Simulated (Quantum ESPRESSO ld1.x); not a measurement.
Values are calculated unless marked as measured or tabulated.
Q: The mean radii <r> (bohr) of the occupied orbitals of an atom or ion are listed with their occupations. Level of theory: scalar-relativistic Kohn-Sham, LDA (Slater exchange, Perdew-Wang correlation), spin-polarised, spherical densities, point nucleus (ld1.x of Quantum ESPRESSO 7.5).

| orbital | occ. | <r> |
|---|---|---|
| 1s up | 1 | 0.01342 |
| 1s down | 1 | 0.01342 |
| 2s up | 1 | 0.05637 |
| 2s down | 1 | 0.05637 |
| 2p up | 3 | 0.05270 |
| 2p down | 3 | 0.05270 |
| 3s up | 1 | 0.1455 |
| 3s down | 1 | 0.1455 |
| 3p up | 3 | 0.1500 |
| 3p down | 3 | 0.1500 |
| 3d up | 5 | 0.1365 |
| 3d down | 5 | 0.1365 |
| 4s up | 1 | 0.3147 |
| 4s down | 1 | 0.3147 |
| 4p up | 3 | 0.3397 |
| 4p down | 3 | 0.3397 |
| 4d up | 5 | 0.3522 |
| 4d down | 5 | 0.3522 |
| 4f up | 7 | 0.3475 |
| 4f down | 7 | 0.3474 |
| 5s up | 1 | 0.6526 |
| 5s down | 1 | 0.6516 |
| 5p up | 3 | 0.7360 |
| 5p down | 3 | 0.7346 |
| 5d up | 5 | 0.8627 |
| 5d down | 5 | 0.8606 |
| 6s up | 1 | 1.432 |
| 6s down | 1 | 1.437 |
| 6p up | 3 | 1.774 |
| 6p down | 3 | 1.783 |
| 5f up | 4 | 1.391 |
| 7s up | 1 | 3.618 |
| 6d up | 1 | 2.870 |

Name the element and its charge. Open shells, if any, are filled with parallel spins first.

A: Z = 93, neptunium, charge +1: Np+ in [Rn] 5f4 6d1 7s1. The 1s radius gives Z: for a bare nucleus <r> = (2 gamma + 1)/(2Z) with gamma = sqrt(1 - (Z/c)^2), 0.01327 bohr for Z = 93, and screening makes it slightly larger (0.01342 here). The occupations add up to 92, and the charge is Z minus that.

Timing: the run behind this took 1.8 s on one thread (processor not recorded).
